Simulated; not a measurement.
Species: trans-1,3,3,3-tetrafluoropropene, C₃H₂F₄ (charge 0, singlet). SMILES: F/C=C/C(F)(F)F
Geometry from a B3LYP-D3(BJ)/def2-TZVP optimisation:
```xyz
9

F      2.8496    -0.0447     0.0189
C      1.5647    -0.4097    -0.0039
C      0.5962     0.4864     0.0224
C     -0.8388     0.0938    -0.0026
F     -1.4739     0.6229    -1.0706
F     -1.4896     0.5425     1.0925
F     -1.0159    -1.2415    -0.0535
H      1.4325    -1.4819    -0.0448
H      0.8035     1.5466     0.0633
```
Charge 0, spin multiplicity 1.

Atomisation energy built up term by term with the program (kcal/mol; UHF references for open shells; valence terms freeze the core; atomic spin-orbit terms are left out). CBS(X,Y): correlation extrapolated as X^-3; Hartree-Fock from the larger set.

| term | basis | kcal/mol |
|---|---|---|
| Hartree-Fock | aug-cc-pVQZ | 631.29 |
| CCSD correlation | CBS(aug-cc-pVTZ,aug-cc-pVQZ) | 257.43 |
| (T) | CBS(aug-cc-pVTZ,aug-cc-pVQZ) | 22.76 |
| core correlation | cc-pwCVTZ | 3.55 |
| scalar relativity (X2C) | cc-pVTZ-DK against cc-pVTZ | -1.17 |
| sum: De |  | 913.9 |

(T) makes 2.5 % of the CCSD(T) atomisation energy; under 5 % is typical of single-reference molecules.
